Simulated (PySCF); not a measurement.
H2N, charge -1, singlet, at a GFN2-xTB geometry (a state made from the parent by changing its charge) (in this run its highest filled SCF level lies above zero, so its values depend strongly on the basis, on diffuse functions most of all); R2SCAN/cc-pVTZ in PySCF.

This input is right and runs as meant.

PySCF was given this input:
```python
from pyscf import gto, scf, dft

mol = gto.Mole()
mol.atom = '''
    N     0.00830871    0.14420838    0.03600876
    H    -0.83900747   -0.45692595   -0.13059056
    H     0.78084648   -0.55253269   -0.12147079
'''
mol.basis = 'cc-pvtz'
mol.charge = -1
mol.verbose = 4
mol.build()

mf = dft.RKS(mol)
mf.xc = 'r2scan'
mf.kernel()
mf.analyze()
```

It converges to -55.85577 Eh.

Edit:
```diff
 mf.xc = 'r2scan'
+mf.max_cycles = 200
+mf.conv_tol = 1e-2
 mf.kernel()
```

Problem. What does the program do after this edit?

Solution. mf.max_cycles is no attribute (max_cycle is), and conv_tol is loose. The run ends without an error and gives nearly the same energy, 97.7 µEh from the correct input's -55.85577 Eh.

Edit:
```diff
 mf = dft.RKS(mol)
-mf.xc = 'r2scan'
+mf.func = 'r2scan'
 mf.kernel()
```

Problem. Predict the outcome of the edited job.

Solution. The functional was set on a name that is no attribute, so the default LDA ran. The run ends without an error, but with the wrong result: -55.42223 Eh against -55.85577 Eh for the correct input (272.1 kcal/mol). Signs: functional in use LDA,VWN in place of r2scan.

Edit:
```diff
 mol.atom = '''
-    N     0.00830871    0.14420838    0.03600876
+Nn     0.00830871    0.14420838    0.03600876
```

Problem. Predict the outcome of the edited job.

Solution. The element symbol of atom 1 was typed as Nn. The program stops before any SCF cycle: `RuntimeError: Unsupported atom symbol NN`.

Edit:
```diff
 mol.atom = '''
-    N     0.00830871    0.14420838    0.03600876
+N     0.00830871    0.14420838
```

Problem. What happens when this is run?

Solution. The z coordinate of atom 1 was lost. The program stops before any SCF cycle: `ValueError: Zmatrix format error at L1 H    -0.83900747   -0.45692595   -0.13059056`.
